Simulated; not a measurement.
A structure relaxed at r2SCAN-D4/def2-SVP, charge 0, singlet:

Cartesian coordinates in Å:
```
C -1.438 -0.345 1.170
C 1.494 0.577 0.994
C -0.496 1.344 -1.226
C 0.439 -1.575 -0.938
Si 0.000 0.000 0.000
H -1.182 -1.131 1.900
H -2.332 -0.682 0.619
H -1.718 0.557 1.738
H 2.356 0.787 0.339
H 1.811 -0.188 1.723
H 1.271 1.499 1.556
H 0.326 1.572 -1.926
H -0.762 2.281 -0.709
H -1.368 1.037 -1.827
H -0.415 -1.941 -1.531
H 0.735 -2.384 -0.248
H 1.279 -1.408 -1.633
```

Question: Give its formula, name or SMILES and point group.

Answer: SiMe4 (C4H12Si). Point group Td (tolerance 0.1 Å).

Question: Summarise the bond lengths by kind (pairs closer than 1.2 times the sum of covalent radii, bridged metal pairs left out).

Answer: 4 × C–Si 1.89 Å; 12 × C–H 1.10 Å.

Cost: the r2SCAN-D4/def2-SVP relaxation behind this (17 atoms in its input) took 6.5 s of wall time on 4 threads of Arm Neoverse V2. The host was shared, so the time is rough. The program was a development build.
